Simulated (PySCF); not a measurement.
# Structure from NMR data

An unknown has the formula C$_{7}$H$_{9}$F. Its calculated NMR data are:

¹H NMR (600 MHz, computed): δ 2.36 (m, 2H), 2.15 (m, 2H), 1.72 (s, 3H), 1.27 (m, 2H).

¹³C{¹H} NMR (computed): δ 94.6 (C), 51.3 (C), 41.2 (CH2), 16.9 (CH), 10.3 (CH3).

[PySCF 2.14: σ from GIAO-PBE0/pcSseg-1; geometry from GFN2-xTB; non-relativistic Hamiltonian; no solvent; one averaged value for each set of equivalent atoms; a single conformation]

References, each an isolated molecule treated in the same way: TMS for ¹H (σref 31.72), ¹³C (σref 186.93).

Q: Choose the structure that fits.
A. C=C/C=C\[C@H](F)C=C
B. C=C[C@@H]1C(=C)C[C@H]1F
C. C[C@]12[C@@H]3C[C@@]1(F)C[C@@H]32
D. C#C/C(=C/F)CCC

A: C. 

- Rings plus π bonds: 3 (3 rings in the answer).
- 5 carbon signals for 7 carbons: some carbons are equivalent by symmetry or fast rotation.
- Carbon types of the structure: 2 × C, 2 × CH, 2 × CH2, 1 × CH3, which accounts for all hydrogens.
- δC 94.6: fully substituted sp3 carbon bonded to F; the inductive effect lowers its shielding.
- δC 51.3, 16.9: three-membered-ring carbon.
- δC 41.2: sp3 CH2 in a ring; saturated and bonded to C and H only.
- δH 1.72: hydrogen on a methyl carbon; far from electronegative atoms and π systems.
- δH 1.27: hydrogen on a three-membered-ring carbon; cyclopropane-type protons are shielded by the ring.

The others: C=C[C@@H]1C(=C)C[C@H]1F would give 7 carbon signals, not 5; C=C/C=C\[C@H](F)C=C would give 7 carbon signals, not 5; C#C/C(=C/F)CCC would give 7 carbon signals, not 5.

Splittings by ¹⁹F in the carbon and heteronuclear signals aren't shown, as no couplings were computed. Shifts are as computed. Against solution values, carbons near 30 ppm lie about +3 ppm off and those near 130 ppm about +5 ppm. Of 1211 compounds with measured shifts, 218 miss one by over three times the rms of a fit or turn the order of signals round; such compounds aren't used in these exercises. Multiplicities follow the n + 1 count of equivalent neighbours, as no J values were calculated; m marks all less simple cases, F and P coupling included.

Time and hardware: 4 timed runs behind this (PBE0/pcSseg-1 NMR shielding; inputs of 17 atoms) took 21 to 33 s of wall time each, on one thread of Arm Neoverse V1 or Arm Neoverse V2 (where recorded). Some hosts were shared with other jobs.
